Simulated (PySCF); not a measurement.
**Steps of a relaxation of Hg(CO3)**

Hg(CO3) (singlet). PySCF 2.14.0, RKS PBE0, Hg def2-SVP with ECP60, O def2-SVP, C def2-SVP; non-relativistic Hamiltonian with scalar-relativistic core potentials where named; density fitting; no spin-orbit coupling. Origin of the start: displaced along the imaginary mode. Columns: position (Å) and force (eV/Å). Energies are counted from the last step; some of the 14 steps are shown. Forces carry noise of the integration grid, about 0.01 to 0.03 eV/Å.

Run from Python with OMP_NUM_THREADS=2. Where DIIS fails, smearing, a level shift and second-order steps follow.
It took 24 s on 2 threads of Arm Neoverse V2 (shared host), from the converged density of the start.

```xyz
5
step 0  E = 1.160 eV
Hg    0.0071    0.0000   -0.5719     1.70    0.00   -2.20
O     1.0891    0.0000    1.2820    -2.31    0.00    0.50
O    -1.1707    0.0000    1.2394    -4.29    0.00    1.17
C    -0.2500    0.0000    1.9966     7.30    0.00    3.65
O     0.1800    0.0000    3.2027    -2.39    0.00   -3.12
```

```xyz
5
step 4  E = 0.209 eV
Hg    0.1472    0.0000   -0.6685     0.32    0.00   -0.74
O     0.9752    0.0000    1.2984     0.18    0.00   -0.20
O    -1.2716    0.0000    1.4029    -0.64    0.00   -0.03
C    -0.1935    0.0000    1.9649    -0.10    0.00    0.69
O     0.1981    0.0000    3.1511     0.24    0.00    0.28
```

```xyz
5
step 9  E = 0.004 eV
Hg    0.4377    0.0000   -0.9240     0.05    0.00    0.15
O     0.8276    0.0000    1.2817    -0.06    0.00   -0.08
O    -1.4426    0.0000    1.6556    -0.16    0.00    0.02
C    -0.3070    0.0000    2.0215     0.18    0.00   -0.01
O     0.3397    0.0000    3.1139     0.00    0.00   -0.08
```

Q: Where does the relaxation end?

A: It converges at step 13 in Cs:
```xyz
5
step 13  E = 0
Hg    0.4598    0.0000   -0.9138
O     0.8139    0.0000    1.2629
O    -1.4547    0.0000    1.6746
C    -0.3115    0.0000    2.0216
O     0.3479    0.0000    3.1035
```

Q: How did the contacts change?

A: 
```
     contact  start (Å)  end (Å)
Hg1–O2 (CO3)      2.147    2.205
```
